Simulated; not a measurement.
Consider the substitution at a C–B bond: `CCB(S)O[SiH3]` + `CCCO` → `CCCOCC` + `[SiH3]OBS`.

Program: an electronic-structure code. Geometries: PBE0-D4/def2-TZVP. ΔE: electronic, gas phase. CBS: MP2 limit from def2 TZ/QZ plus the TZ coupled-cluster correction, frozen cores. DFT in def2-TZVPP. B3LYP here is the variant with VWN-RPA as its local correlation; programs differ in this. One conformer a species, not always the lowest.

`CCB(S)O[SiH3]`:

```xyz
15

C    -1.129   -1.759   -0.474
C     0.190   -1.501    0.242
B     0.611    0.012    0.334
S     2.171    0.521    1.141
O    -0.187    0.975   -0.190
Si   -0.221    2.615   -0.349
H    -1.099   -1.395   -1.503
H    -1.368   -2.825   -0.504
H    -1.956   -1.246    0.022
H     1.004   -2.054   -0.245
H     0.157   -1.907    1.261
H     2.564   -0.718    1.471
H     1.014    3.230    0.200
H    -1.407    3.122    0.383
H    -0.344    2.929   -1.792
```

`CCCO`:

```xyz
12

C    -0.677    0.883    1.043
C     0.280    0.483   -0.067
C     0.002   -0.911   -0.593
O     0.844   -1.282   -1.664
H    -0.613    0.194    1.890
H    -0.459    1.885    1.415
H    -1.712    0.878    0.691
H     1.313    0.527    0.301
H     0.217    1.190   -0.901
H     0.067   -1.639    0.230
H    -1.017   -0.964   -0.986
H     1.754   -1.244   -1.357
```

`CCCOCC`:

Z-matrix (Å, degrees):
```
C
C 1 1.519
H 1 1.094 2 111.3
H 1 1.092 2 111.4 3 -120.1
H 1 1.094 2 111.2 3 119.8
C 2 1.519 1 111.5 3 -60.3
H 2 1.095 1 110.4 3 179.1
H 2 1.094 1 109.6 3 61.8
O 6 1.406 2 114.3 1 -175.6
H 6 1.102 2 109.8 1 60.3
H 6 1.094 2 109.4 1 -57.1
C 9 1.406 6 114.3 2 -75.6
C 12 1.508 9 108.5 6 -173.8
H 12 1.099 9 110.9 6 65.2
H 12 1.102 9 109.7 6 -52.9
H 13 1.092 12 110.6 9 59.7
H 13 1.092 12 110.5 9 -60.1
H 13 1.092 12 110.4 9 180.0
```

`[SiH3]OBS`:

Cartesian coordinates in Å:
```
Si -0.077 -0.135 -1.382
O -0.023 0.863 -0.074
B 0.057 0.846 1.272
S 0.148 -0.634 2.305
H 1.132 0.112 -2.200
H -0.113 -1.564 -0.970
H -1.301 0.189 -2.150
H 0.072 1.882 1.870
H 0.106 -1.559 1.329
```

CCSD(T)/CBS gives +0.76 eV.

Another level gave +0.64 eV. Which?
A. MP2/def2-TZVPP
B. B3LYP-D4/def2-TZVPP
C. HF/def2-TZVPP
D. ωB97M-V/def2-TZVPP

C. HF/def2-TZVPP 0.64, B3LYP-D4 0.70, ωB97M-V 0.75, MP2/def2-TZVPP 0.79 eV.

Largest T1 diagnostic among the species: 0.013.

The D4 term adds +0.04 eV with B3LYP and +0.02 eV with PBE0; it sums over pairs of atoms, weighted by their polarisabilities, and B3LYP, whose exchange is more repulsive, gets the larger term. In def2-TZVPP, CCSD(T) changes the Hartree–Fock value by +0.10 eV (the triples alone add +0.00 eV) and MP2 changes it by +0.15 eV. From PBE to PBE0 (25 % exact exchange), in def2-TZVPP and without D4, ΔE moves by +0.04 eV.

CCSD(T)/CBS has its own doubt, a few kJ/mol and more with outer-core shells, so smaller differences from it don't rank the levels.

Wall times of runs on species here (9 to 18 atoms): PBE0-D4/def2-TZVPP single point (4 runs), 2 to 3.9 s each on 2 threads, plus one NVIDIA H100 GPU for 2 of the runs; B3LYP-D4/def2-TZVPP single point (4 runs), 2.4 to 6.5 s each on 2 threads, plus one NVIDIA H100 GPU for 2 of the runs; B97M-V/def2-TZVPP single point (2 runs), 8 to 9.5 s each on 2 threads; PBE0-D4/def2-TZVP relaxation (4 runs), 17 to 34 s each on 2 threads, plus one NVIDIA H100 GPU for 2 of the runs; CCSD(T)/def2-TZVPP single point (4 runs), 6 to 83 s each on 2 threads, plus one NVIDIA H100 GPU for 2 of the runs; PBE0-D4/def2-TZVP vibrational analysis (2 runs), 2.2 to 2.4 min each on 2 threads. The processor was AMD EPYC 7R13 (where recorded). Some hosts and some GPUs were shared, so the times are rough. The program was a development build.
